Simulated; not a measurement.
A set of 12 reactions (group exchange), with CCSD(T)/CBS values in kJ/mol:

```json
{"reaction": "`[OH][SnH]([Cl])[Br]` + `CCC(C)Cl` → `[CH3][SnH]([OH])[Br]` + `CCC(Cl)Cl`", "ΔE": "127.5"}
{"reaction": "`C[NH][Al]([OH])[SH]` + `CC(N)=S` → `[NH2][Al]([OH])[SH]` + `CNC(C)=S`", "ΔE": "-18.0"}
{"reaction": "`NB(N)F` + `CCC=O` → `CCB(N)N` + `O=CF`", "ΔE": "127.6"}
{"reaction": "`[SiH3]CC[SiH2][SiH2][GaH2]` + `[AlH3]` → `[AlH2][SiH2][SiH2][GaH2]` + `CC[SiH3]`", "ΔE": "-7.2"}
{"reaction": "`C[Si](C)(C)[O][Cu]` + `CC(C)(C)F` → `C[Si](C)(C)F` + `CC(C)(C)[O][Cu]`", "ΔE": "-15.1"}
{"reaction": "`C[SiH](S)[SiH2]Cl` + `[AlH3]` → `C[SiH](S)[SiH2][AlH2]` + HCl", "ΔE": "34.2"}
{"reaction": "`C=C(C=O)CC` + CH₄ → `C=C(C)C=O` + `CC`", "ΔE": "8.3"}
{"reaction": "`C=CC(=C)[SiH3]` + `CB(O)[SiH2]I` → `CB(O)[SiH2][SiH3]` + `C=CC(=C)I`", "ΔE": "119.8"}
{"reaction": "`Cl[CH2][GeH2][SeH]` + `C=COC` → `C=COCCCl` + `[GeH3][SeH]`", "ΔE": "10.5"}
{"reaction": "`C[SiH](S)S` + `C[Si]Cl` → `CC[Si]Cl` + `S[SiH2]S`", "ΔE": "66.0"}
{"reaction": "`C[AsH]N[SiH3]` + CH₄ → `C[AsH]C` + `N[SiH3]`", "ΔE": "16.0"}
{"reaction": "`NB[S][GeH3]` + `BC` → `CBBN` + `[SH][GeH3]`", "ΔE": "92.7"}
```

Isolated molecules relaxed with PBE0-D4/def2-TZVP; ΔE leaves out vibrations. CBS: MP2 limit from def2 TZ/QZ plus the TZ coupled-cluster correction, frozen cores. This one scheme is used for every species. DFT in def2-TZVPP. B3LYP here is the variant with VWN-RPA as its local correlation; programs differ in this. Elements past krypton have def2 core potentials. For As, Br, Ga, Ge, I, Se, Sn outer-core shells are correlated without core-valence functions, which leaves a few kJ/mol of doubt a bond. Scalar relativity is left out up to krypton. Each species was taken in one conformer, which may not be the lowest. Close contacts that the SMILES don't draw, and that count in the energies: H···Ga 2.03 Å in `[SiH3]CC[SiH2][SiH2][GaH2]`; Al···S 2.52 Å in `C[SiH](S)[SiH2][AlH2]`.

(1) Give the mean, mean absolute and largest difference (level minus CCSD(T)/CBS, kJ/mol) for: PBE0-D4, B3LYP-D4, ωB97X-V, ωB97M-V, PBE, PBE0, B3LYP, HF/def2-TZVPP, MP2/def2-TZVPP, SCS-MP2/def2-TZVPP, CCSD/def2-TZVPP, MP2/def2-QZVPP, SCS-MP2/def2-QZVPP, MP2/CBS(def2). (Estimate.)

The largest T1 diagnostic in the set is 0.029, for `CC(C)(C)[O][Cu]` (customary mark 0.02).

CCSD(T)/CBS is a level of theory with its own doubt, and the functionals carry their triple-zeta basis error, so these figures describe this set and don't rank the functionals.

## Answers

(1) The calculation gave: 
| level | mean | mean absolute | largest |
| --- | --- | --- | --- |
| PBE0-D4 | -3.9 | 4.5 | -17.1 |
| B3LYP-D4 | -0.1 | 2.6 | 6.5 |
| ωB97X-V | -0.6 | 2.7 | -7.0 |
| ωB97M-V | 1.1 | 2.8 | 6.6 |
| PBE | -9.4 | 9.9 | -26.9 |
| PBE0 | -5.7 | 6.3 | -22.7 |
| B3LYP | -3.1 | 6.2 | -29.5 |
| HF/def2-TZVPP | 6.2 | 16.4 | 44.4 |
| MP2/def2-TZVPP | 1.8 | 3.3 | 10.3 |
| SCS-MP2/def2-TZVPP | 1.8 | 2.7 | 11.0 |
| CCSD/def2-TZVPP | -0.5 | 2.1 | -5.9 |
| MP2/def2-QZVPP | 2.7 | 3.6 | 9.9 |
| SCS-MP2/def2-QZVPP | 2.7 | 2.9 | 14.5 |
| MP2/CBS(def2) | 3.3 | 3.9 | 10.3 |

Wall times of runs on species here (2 to 19 atoms): PBE0-D4/def2-TZVPP single point (46 runs), 0.2 to 22 s each on 2 to 4 threads, plus one NVIDIA H100 GPU for 4 of the runs; CCSD(T)/def2-QZVPP single point (7 runs), 0.95 s to 4.8 min each on 2 to 4 threads, plus one NVIDIA H100 GPU for one of the runs; wB97X-V/def2-TZVPP single point (46 runs), 0.6 to 19 s each on 2 to 4 threads, plus one NVIDIA H100 GPU for 4 of the runs; wB97M-V/def2-TZVPP single point (46 runs), 0.8 to 25 s each on 2 to 4 threads, plus one NVIDIA H100 GPU for 4 of the runs; MP2/def2-QZVPP single point (37 runs), 6.5 to 48 s each on 2 to 4 threads, plus one NVIDIA H100 GPU for 2 of the runs; PBE0-D4/def2-TZVP vibrational analysis (38 runs), 1.5 s to 10 min each on 2 to 4 threads, plus one NVIDIA H100 GPU for 2 of the runs. They ran on various AMD EPYC, Arm Neoverse and Intel Xeon processors (where recorded). Some hosts and some GPUs were shared, so the times are rough. The program was a development build.
